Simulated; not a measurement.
Gas-phase electronic energies from the program, PBE0-D4/def2-TZVP geometries. CCSD(T)/CBS is the MP2 limit (def2-TZVPP, def2-QZVPP) plus CCSD(T) − MP2 in def2-TZVPP, frozen cores. This one scheme is used for every species. Functionals use def2-TZVPP. B3LYP here is the variant with VWN-RPA as its local correlation; programs differ in this. One conformer a species, not always the lowest.

Consider the hydrogenolysis of the Si–N bond: `N[Si](O)(F)CF` + H₂ → `O[SiH](F)CF` + NH₃.

`N[Si](O)(F)CF`:

```xyz
11

N     1.416    0.124   -1.081
Si    0.108    0.513   -0.085
O     0.626    0.993    1.383
F    -0.696    1.664   -0.843
C    -1.088   -0.913    0.187
F    -1.864   -0.656    1.326
H     2.269   -0.264   -0.718
H     1.545    0.579   -1.968
H     0.002    0.874    2.104
H    -0.551   -1.852    0.354
H    -1.766   -1.061   -0.659
```

H₂:

Z-matrix (Å, degrees):
```
H
H 1 0.746
```

`O[SiH](F)CF`:

Z-matrix (Å, degrees):
```
Si
F 1 1.595
C 1 1.885 2 107.6
O 1 1.626 2 111.0 3 -119.6
H 1 1.476 2 107.6 3 122.3
F 3 1.398 1 108.3 2 -80.6
H 3 1.095 1 111.4 2 160.8
H 3 1.094 1 112.9 2 39.1
H 4 0.960 1 117.1 2 80.4
```

NH₃:

```xyz
4

N     0.243    0.059   -0.131
H    -0.412    0.828   -0.193
H    -0.213   -0.753   -0.530
H     0.383   -0.134    0.854
```

**Question.** Is it downhill or uphill in electronic energy at CCSD(T)/CBS, and by how much? (Best estimate.)

**Answer.** Computed: Uphill: ΔE = +56.8 kJ/mol.

**Question.** What do these levels give: B3LYP, r2SCAN0, LC-ωPBE, CCSD/def2-TZVPP, CCSD(T)/def2-TZVPP, CCSD/CBS(def2)? (An estimate is asked.)

**Answer.** The program gave: B3LYP 47.9, r2SCAN0 58.9, LC-ωPBE 53.2, CCSD/def2-TZVPP 52.4, CCSD(T)/def2-TZVPP 54.9, CCSD/CBS(def2) 54.3 kJ/mol.

**Question.** What do rigid-rotor, harmonic-oscillator terms from PBE0-D4/def2-TZVP frequencies (298.15 K, 1 bar) make of the CCSD(T)/CBS value? (Estimate.)

**Answer.** The calculation gave: ΔZPE = +17.3 kJ/mol, ΔH = +70.6 kJ/mol, ΔS = 29 J/(mol·K), ΔG = +62.1 kJ/mol.

Largest T1 diagnostic among the species: 0.012.

From BLYP to BHLYP (50 % exact exchange), in def2-TZVPP and without D4, ΔE moves by +5.6 kJ/mol. In def2-TZVPP, CCSD(T) changes the Hartree–Fock value by +10.5 kJ/mol (the triples alone add +2.5 kJ/mol) and MP2 changes it by +15.6 kJ/mol.

Wall times of runs on species here (2 to 11 atoms): PBE0-D4/def2-TZVPP single point (4 runs), 0.05 to 2.5 s each on 2 to 4 threads; LC-wPBE/def2-TZVPP single point (3 runs), 0.75 to 2.2 s each on 2 to 4 threads; CCSD(T)/def2-QZVPP single point (2 runs), 0.15 to 10 s each on 2 threads; MP2/def2-QZVPP single point (2 runs), 15 to 16 s each on 4 threads; CCSD(T)/def2-TZVPP single point (4 runs), 0.1 s to 2.2 min each on 2 to 4 threads; PBE0-D4/def2-TZVP vibrational analysis (4 runs), 0.15 s to 1.9 min each on 2 to 4 threads. They ran on various AMD EPYC and Intel Xeon processors (where recorded). Some hosts were shared, so the times are rough. The program was a development build.
